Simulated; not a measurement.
Basis sets compared for In(OMe2)H3 (C₂H₉InO). Charge 0, multiplicity 1. Geometry r2SCAN-D4/def2-SVP. The program on 4 threads of Intel Xeon on a shared host; times are rough, and most runs start from earlier orbitals.

```xyz
13

In   -1.214   -1.267   -1.150
O     0.160    0.396   -0.160
C     1.512    0.034    0.085
C    -0.420    1.141    0.901
H     1.866   -0.516   -0.797
H     1.594   -0.610    0.980
H     2.126    0.940    0.227
H    -0.435    0.554    1.837
H     0.148    2.074    1.063
H    -1.448    1.385    0.603
H    -2.564   -0.209   -1.420
H    -1.221   -2.285    0.265
H    -0.104   -1.636   -2.435
```

In the def2 sets In takes a core potential; there is no spin–orbit coupling.

Binding counts from free atoms (In doublet, O triplet, C triplet, H doublet) in the same basis, without a counterpoise term.

```
           level  functions  energy (Eh)  HOMO (eV)  LUMO (eV)  binding per atom (eV)  wall time
 PBE-D4/def2-SVP        113    -346.6086      -6.13      -0.95                   3.33      0.8 s
PBE0-D4/def2-SVP        113    -346.6319      -7.32      -0.17                   3.29      1.1 s
```

**Question.** Estimate the rows for PBE-D4/def2-TZVP, PBE0-D4/def2-TZVP.

**Answer.** 
```json
{"level": "PBE-D4/def2-TZVP", "functions": "197", "energy (Eh)": "-346.7967", "HOMO (eV)": "-6.22", "LUMO (eV)": "-1.14", "binding per atom (eV)": "3.31", "wall time": "1.4 s"}
{"level": "PBE0-D4/def2-TZVP", "functions": "197", "energy (Eh)": "-346.8150", "HOMO (eV)": "-7.40", "LUMO (eV)": "-0.38", "binding per atom (eV)": "3.27", "wall time": "1.9 s"}
```
